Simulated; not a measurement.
Valence configurations of the polonium ion Po+. Method: scalar-relativistic Kohn-Sham, PBE, spin-unpolarised, spherical densities, point nucleus; computed with a radial shooting solver on a logarithmic mesh with Libxc functionals. Energies are relative to [Hg] 6p3; eigenvalues in eV.

| valence | E (eV) | e(4f) | e(5d) | e(6p) | e(6s) |
|---|---|---|---|---|---|
| [Hg] 6p3 | 0.000 | -181.73 | -41.769 | -12.970 | -24.982 |
| [Xe] 4f14 5d10 6s1.5 6p3.5 | 6.042 | -182.63 | -42.590 | -13.348 | -25.506 |
| [Xe] 4f14 5d10 6s1 6p4 | 12.155 | -183.52 | -43.394 | -13.716 | -26.015 |
| [Xe] 4f14 5d9.5 6s2 6p3.5 | 14.826 | -185.05 | -44.171 | -13.643 | -26.096 |
| [Xe] 4f13.5 5d10 6s2 6p3.5 | 86.819 | -192.23 | -45.160 | -13.693 | -26.232 |
| [Xe] 4f13.5 5d10 6s1 6p4.5 | 99.496 | -194.00 | -46.751 | -14.416 | -27.233 |
| [Xe] 4f13.5 5d9 6s1 6p5.5 | 133.55 | -200.67 | -51.478 | -15.675 | -29.333 |
| [Xe] 4f13 5d10 6s2 6p4 | 178.57 | -202.89 | -48.595 | -14.405 | -27.467 |
| [Xe] 4f13 5d10 6s1 6p5 | 191.76 | -204.62 | -50.156 | -15.108 | -28.439 |
| [Xe] 4f12.5 5d10 6s2 6p4.5 | 275.32 | -213.69 | -52.071 | -15.109 | -28.689 |

NIST lists [Hg] 6p3 as the ground configuration; this level of theory agrees among the configurations tried. The energies are those of spherical spin-averaged densities, not of single terms.

Time and hardware: 10 timed runs behind this needed 0.17 to 0.19 s of wall time each (median 0.18 s), on one thread (processor not recorded).
